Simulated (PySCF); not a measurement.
HOSi, charge +1, singlet, at a GFN2-xTB geometry (a state made from the parent by changing its charge); CCSD(T)/cc-pVDZ (PySCF).

Here is a job for PySCF.
```python
from pyscf import gto, scf, cc

mol = gto.Mole()
mol.atom = '''
    O    -0.00000000   -0.00000000   -1.02917939
    Si    0.00000000    0.00000000    0.45228432
    H     0.00000000    0.00000000    1.90145462
'''
mol.basis = 'cc-pvdz'
mol.charge = 1
mol.verbose = 4
mol.build()

mf = scf.RHF(mol)
mf.kernel()

mycc = cc.CCSD(mf, frozen=6)
mycc.kernel()
et = mycc.ccsd_t()
print('E(CCSD(T)) = %.10f' % (mycc.e_tot + et))
```

Output, abridged:

```
PySCF version 2.14.0

[INPUT] verbose = 4
[INPUT] num. atoms = 3
[INPUT] num. electrons = 22
[INPUT] charge = 1
[INPUT] spin (= nelec alpha-beta = 2S) = 0
[INPUT] symmetry False subgroup None
[INPUT] Mole.unit = angstrom
[INPUT] Symbol           X                Y                Z      unit          X                Y                Z       unit  Magmom
[INPUT]  1 O      0.000000000000   0.000000000000  -1.029179390000 AA    0.000000000000   0.000000000000  -1.944867180147 Bohr   0.0
[INPUT]  2 Si     0.000000000000   0.000000000000   0.452284320000 AA    0.000000000000   0.000000000000   0.854693495235 Bohr   0.0
[INPUT]  3 H      0.000000000000   0.000000000000   1.901454620000 AA    0.000000000000   0.000000000000   3.593228470089 Bohr   0.0

nuclear repulsion = 46.5630393839813
number of shells = 13
number of NR pGTOs = 74
number of NR cGTOs = 37
basis = cc-pvdz
ecp = {}

******** <class 'pyscf.scf.hf.RHF'> ********
method = RHF
initial guess = minao
damping factor = 0
level_shift factor = 0
DIIS = <class 'pyscf.scf.diis.CDIIS'>
diis_start_cycle = 1
diis_space = 8
diis_damp = 0
SCF conv_tol = 1e-09
SCF conv_tol_grad = None
SCF max_cycles = 50
direct_scf = True
direct_scf_tol = 1e-13
Set gradient conv threshold to 3.16228e-05
Initial guess from minao.
init E= -364.267406391406
  HOMO = -0.522215758994907  LUMO = -0.044377347815479  gap/eV = 13.00265
cycle= 1 E= -363.8311489901  delta_E= 0.436  |g|= 0.752  |ddm|= 1.49
  HOMO = -0.621834222686941  LUMO = -0.261737876750233  gap/eV = 9.79872
cycle= 2 E= -363.811206324489  delta_E= 0.0199  |g|= 0.927  |ddm|= 1.19
  HOMO = -0.772787863267085  LUMO = -0.247292080535201  gap/eV = 14.29947
cycle= 3 E= -363.996083674266  delta_E= -0.185  |g|= 0.0582  |ddm|= 0.594
  HOMO = -0.760549863854698  LUMO = -0.21897863552252  gap/eV = 14.73690
cycle= 4 E= -363.99748438608  delta_E= -0.0014  |g|= 0.0127  |ddm|= 0.0618
  HOMO = -0.760454511731894  LUMO = -0.217783485757091  gap/eV = 14.76683
cycle= 5 E= -363.997581902817  delta_E= -9.75e-05  |g|= 0.00308  |ddm|= 0.0208
  HOMO = -0.759740387868669  LUMO = -0.218281134251843  gap/eV = 14.73386
cycle= 6 E= -363.997589141808  delta_E= -7.24e-06  |g|= 0.000956  |ddm|= 0.00623
  HOMO = -0.759781022471699  LUMO = -0.218385543877961  gap/eV = 14.73212
cycle= 7 E= -363.997590199008  delta_E= -1.06e-06  |g|= 0.000426  |ddm|= 0.00205
  HOMO = -0.759730347245611  LUMO = -0.218398763003308  gap/eV = 14.73038
cycle= 8 E= -363.997590408305  delta_E= -2.09e-07  |g|= 4.65e-05  |ddm|= 0.00131
  HOMO = -0.759729825021156  LUMO = -0.218404896942856  gap/eV = 14.73020
cycle= 9 E= -363.997590410447  delta_E= -2.14e-09  |g|= 3.87e-06  |ddm|= 0.000135
  HOMO = -0.759728193115292  LUMO = -0.218405420706103  gap/eV = 14.73014
cycle= 10 E= -363.997590410455  delta_E= -8.36e-12  |g|= 4.39e-07  |ddm|= 8.25e-06
  HOMO = -0.759728325419264  LUMO = -0.218405486317846  gap/eV = 14.73014
Extra cycle  E= -363.997590410455  delta_E= -2.27e-13  |g|= 2.28e-07  |ddm|= 6.11e-07
converged SCF energy = -363.997590410455

******** <class 'pyscf.cc.ccsd.CCSD'> ********
CC2 = 0
CCSD nocc = 5, nmo = 31
frozen orbitals 6
max_cycle = 50
direct = 0
conv_tol = 1e-07
conv_tol_normt = 1e-05
diis_space = 6
diis_start_cycle = 0
diis_start_energy_diff = 1e+09
Init t2, MP2 energy = -364.279524861762  E_corr(MP2) -0.281934451306645
Init E_corr(CCSD) = -0.28193445130666
cycle = 1  E_corr(CCSD) = -0.263718192671314  dE = 0.0182162586  norm(t1,t2) = 0.105846
cycle = 2  E_corr(CCSD) = -0.285375326152115  dE = -0.0216571335  norm(t1,t2) = 0.052881
cycle = 3  E_corr(CCSD) = -0.281734119806556  dE = 0.00364120635  norm(t1,t2) = 0.0418276
cycle = 4  E_corr(CCSD) = -0.284058366126603  dE = -0.00232424632  norm(t1,t2) = 0.0104879
cycle = 5  E_corr(CCSD) = -0.284399124647287  dE = -0.000340758521  norm(t1,t2) = 0.00162773
cycle = 6  E_corr(CCSD) = -0.284328751940341  dE = 7.03727069e-05  norm(t1,t2) = 0.000655176
cycle = 7  E_corr(CCSD) = -0.284271921571285  dE = 5.68303691e-05  norm(t1,t2) = 0.000219459
cycle = 8  E_corr(CCSD) = -0.284283990264546  dE = -1.20686933e-05  norm(t1,t2) = 0.000119776
cycle = 9  E_corr(CCSD) = -0.28428254012732  dE = 1.45013723e-06  norm(t1,t2) = 5.56356e-05
cycle = 10  E_corr(CCSD) = -0.284282135086413  dE = 4.05040907e-07  norm(t1,t2) = 1.81816e-05
cycle = 11  E_corr(CCSD) = -0.284282628550937  dE = -4.93464524e-07  norm(t1,t2) = 5.3743e-06
cycle = 12  E_corr(CCSD) = -0.284282355217528  dE = 2.73333409e-07  norm(t1,t2) = 2.20509e-06
cycle = 13  E_corr(CCSD) = -0.284282420423613  dE = -6.52060854e-08  norm(t1,t2) = 8.74958e-07
CCSD converged
E(CCSD) = -364.281872830879  E_corr = -0.2842824204236131
CCSD(T) correction = -0.0127518007813224
E(CCSD(T)) = -364.2946246317
```
